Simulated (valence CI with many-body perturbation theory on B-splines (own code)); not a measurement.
**E1 transitions of Th84+**

Calculated by valence CI with perturbative core correlation (CI+MBPT): four valence electrons over a frozen Dirac-Fock core [He], radial functions for each j: 11 s, 11 p, 10 d, 8 f, 5 g, 2 h, with the one-electron correlation potential Σ1, the two-electron term Σ2, the three-electron term Σ3, Breit, model QED; selected CI, second order for the rest, scaled by the run's own slope (own B-spline code, finite nucleus).

The last digits are not significant, and no measured levels were compared; by estimate large intervals hold to a few tenths of a per cent, small ones and those within an open d or f shell to about a per cent. Among the levels kept, up to 1000 cm⁻¹ of a level comes from second order outside the variational space, and about a tenth of that is noise between levels of different J, which matters for small intervals.

Lines 101 to 150 of 573 in falling wavelength, among levels below 24341 eV, chosen from the strongest by gf and those to the six lowest levels. Wavelengths and rates use the calculated energies. Electric multipoles are in the length gauge, E1 and E2 with the static RPA response of the core. Weak lines are less certain than strong ones. Lines between different terms over intervals too small for the method are left out, as are lines whose strength nearly cancels.

Levels are named by their leading jj configuration (3d3/2^4 stands for four electrons in 3d with j = 3/2), which in mixed levels can hold well under half, so a name can repeat and another be missing. Letters in brackets count levels of one name in rising energy.

```
λ vac (Å)                           Upper                           Lower   A (s⁻¹)  log gf  Branch %
    10.69  (2s 2p1/2 2p3/2 3d3/2) J=2 [a]  (2s 2p1/2 2p3/2 3p1/2) J=2 [a]  3.34e+12   -0.54       0.3
    10.69          (2s 2p1/2^2 3d3/2) J=1          (2s 2p1/2^2 3p1/2) J=0  4.69e+12   -0.62       0.8
    10.67          (2s 2p1/2^2 3d3/2) J=1          (2s 2p1/2^2 3p1/2) J=1  2.42e+12   -0.91       0.4
    10.64          (2s^2 2p3/2 3d3/2) J=3          (2s^2 2p3/2 3p1/2) J=2  6.95e+12   -0.08       0.2
    10.64  (2s 2p1/2 2p3/2 3d3/2) J=1 [a]  (2s 2p1/2 2p3/2 3p1/2) J=2 [a]  1.18e+12   -1.22       0.1
    10.63  (2s 2p1/2 2p3/2 3d3/2) J=2 [c]  (2s 2p1/2 2p3/2 3p1/2) J=2 [c]  1.69e+12   -0.85       0.3
    10.63       (2p1/2^2 2p3/2 3d3/2) J=3       (2p1/2^2 2p3/2 3p1/2) J=2  7.07e+12   -0.08       2.7
    10.63          (2s 2p1/2^2 3p3/2) J=1             (2s 2p1/2^2 3s) J=0  6.83e+12   -0.46       0.7
    10.62          (2s^2 2p1/2 3d5/2) J=2             (2s 2p1/2^2 3s) J=1  1.22e+12   -0.98       0.0
    10.62          (2s 2p1/2^2 3d3/2) J=2          (2s 2p1/2^2 3p1/2) J=1  6.99e+12   -0.23       1.1
    10.62  (2s 2p1/2 2p3/2 3d3/2) J=2 [c]  (2s 2p1/2 2p3/2 3p1/2) J=1 [b]  5.10e+12   -0.37       0.8
    10.62  (2s 2p1/2 2p3/2 3p3/2) J=1 [a]     (2s 2p1/2 2p3/2 3s) J=1 [a]  8.04e+12   -0.39       1.2
    10.61  (2s 2p1/2 2p3/2 3d3/2) J=3 [c]  (2s 2p1/2 2p3/2 3p1/2) J=2 [c]  7.02e+12   -0.08       1.9
    10.59  (2s 2p1/2 2p3/2 3d3/2) J=3 [a]  (2s 2p1/2 2p3/2 3p1/2) J=2 [a]  6.32e+12   -0.13       0.6
    10.59  (2s 2p1/2 2p3/2 3d3/2) J=2 [a]  (2s 2p1/2 2p3/2 3p1/2) J=1 [a]  3.51e+12   -0.53       0.3
    10.59          (2s^2 2p1/2 3d3/2) J=2          (2s^2 2p1/2 3p1/2) J=1  7.05e+12   -0.23       1.2
    10.59          (2s^2 2p3/2 3d3/2) J=1          (2s^2 2p3/2 3p1/2) J=2  1.22e+12   -1.21       0.0
    10.58       (2p1/2^2 2p3/2 3p3/2) J=1          (2p1/2^2 2p3/2 3s) J=1  7.92e+12   -0.40       0.8
    10.58          (2s^2 2p3/2 3d3/2) J=1          (2s^2 2p3/2 3p1/2) J=1  5.80e+12   -0.53       0.1
    10.57       (2p1/2^2 2p3/2 3d3/2) J=1       (2p1/2^2 2p3/2 3p1/2) J=2  1.25e+12   -1.20       0.1
    10.57       (2p1/2^2 2p3/2 3d3/2) J=1       (2p1/2^2 2p3/2 3p1/2) J=1  5.95e+12   -0.52       0.5
    10.56      (2s 2p1/2 2p3/2 3d3/2) J=4      (2s 2p1/2 2p3/2 3p1/2) J=3  7.07e+12    0.03       4.7
    10.54  (2s 2p1/2 2p3/2 3p3/2) J=2 [b]     (2s 2p1/2 2p3/2 3s) J=2 [b]  6.40e+12   -0.27       1.0
    10.54  (2s 2p1/2 2p3/2 3d3/2) J=1 [a]  (2s 2p1/2 2p3/2 3p1/2) J=1 [a]  6.02e+12   -0.52       0.6
    10.52  (2s 2p1/2 2p3/2 3p3/2) J=2 [c]     (2s 2p1/2 2p3/2 3s) J=2 [c]  1.27e+12   -0.98       0.2
    10.52  (2s 2p1/2 2p3/2 3d3/2) J=1 [c]  (2s 2p1/2 2p3/2 3p1/2) J=1 [b]  1.76e+12   -1.06       0.1
    10.52          (2s^2 2p3/2 3p3/2) J=1             (2s^2 2p3/2 3s) J=1  8.73e+12   -0.36      26.1
    10.52  (2s 2p1/2 2p3/2 3d3/2) J=1 [c]      (2s 2p1/2 2p3/2 3p1/2) J=0  4.79e+12   -0.62       0.4
    10.51  (2s 2p1/2 2p3/2 3p3/2) J=2 [c]     (2s 2p1/2 2p3/2 3s) J=1 [c]  8.94e+12   -0.13       1.3
    10.51          (2s^2 2p3/2 3d3/2) J=0          (2s^2 2p3/2 3p1/2) J=1  7.17e+12   -0.93       0.2
    10.50  (2s 2p1/2 2p3/2 3p3/2) J=3 [c]     (2s 2p1/2 2p3/2 3s) J=2 [c]  8.90e+12    0.01       1.3
    10.50  (2s 2p1/2 2p3/2 3d3/2) J=0 [a]  (2s 2p1/2 2p3/2 3p1/2) J=1 [a]  7.43e+12   -0.91       2.4
    10.49       (2p1/2^2 2p3/2 3d3/2) J=0       (2p1/2^2 2p3/2 3p1/2) J=1  7.37e+12   -0.91       5.0
    10.48  (2s 2p1/2 2p3/2 3d3/2) J=3 [b]      (2s 2p1/2 2p3/2 3p1/2) J=3  3.50e+12   -0.39       0.1
    10.47       (2p1/2^2 2p3/2 3p3/2) J=1          (2p1/2^2 2p3/2 3s) J=2  1.71e+12   -1.07       0.2
    10.47       (2p1/2^2 2p3/2 3p3/2) J=3          (2p1/2^2 2p3/2 3s) J=2  9.43e+12    0.04       1.1
    10.44  (2s 2p1/2 2p3/2 3p3/2) J=2 [a]     (2s 2p1/2 2p3/2 3s) J=1 [a]  4.64e+12   -0.42       0.7
    10.44      (2s 2p1/2 2p3/2 3p3/2) J=4         (2s 2p1/2 2p3/2 3s) J=3  9.80e+12    0.16      56.1
    10.42          (2s^2 2p3/2 3p3/2) J=3             (2s^2 2p3/2 3s) J=2  1.09e+13    0.10      34.4
    10.42  (2s 2p1/2 2p3/2 3p3/2) J=3 [b]     (2s 2p1/2 2p3/2 3s) J=2 [b]  4.14e+12   -0.33       0.5
    10.41          (2s^2 2p3/2 3p3/2) J=1             (2s^2 2p3/2 3s) J=2  1.87e+12   -1.04       5.6
    10.40  (2s 2p1/2 2p3/2 3p3/2) J=3 [a]     (2s 2p1/2 2p3/2 3s) J=2 [a]  1.08e+13    0.09      13.7
    10.39  (2s 2p1/2 2p3/2 3d3/2) J=2 [b]      (2s 2p1/2 2p3/2 3p1/2) J=3  1.80e+12   -0.84       0.0
    10.37  (2s 2p1/2 2p3/2 3p3/2) J=1 [b]     (2s 2p1/2 2p3/2 3s) J=2 [b]  8.83e+12   -0.37       0.8
    10.36  (2s 2p1/2 2p3/2 3d3/2) J=2 [d]  (2s 2p1/2 2p3/2 3p1/2) J=2 [c]  1.88e+12   -0.82       0.0
    10.35  (2s 2p1/2 2p3/2 3d3/2) J=1 [d]  (2s 2p1/2 2p3/2 3p1/2) J=2 [c]  1.25e+12   -1.22       0.0
    10.34  (2s 2p1/2 2p3/2 3d3/2) J=2 [d]  (2s 2p1/2 2p3/2 3p1/2) J=1 [b]  7.77e+11   -1.21       0.0
    10.34  (2s 2p1/2 2p3/2 3d3/2) J=1 [d]  (2s 2p1/2 2p3/2 3p1/2) J=1 [b]  1.99e+12   -1.02       0.0
    10.34          (2s^2 2p1/2 3d3/2) J=1          (2s^2 2p1/2 3p1/2) J=1  2.69e+12   -0.89       0.1
    10.30  (2s 2p1/2 2p3/2 3p3/2) J=2 [d]     (2s 2p1/2 2p3/2 3s) J=2 [c]  4.32e+12   -0.46       0.8
```

The calculation behind this took 1.7 min (wall time) on one thread of Arm Neoverse V1. The host was shared with other jobs.
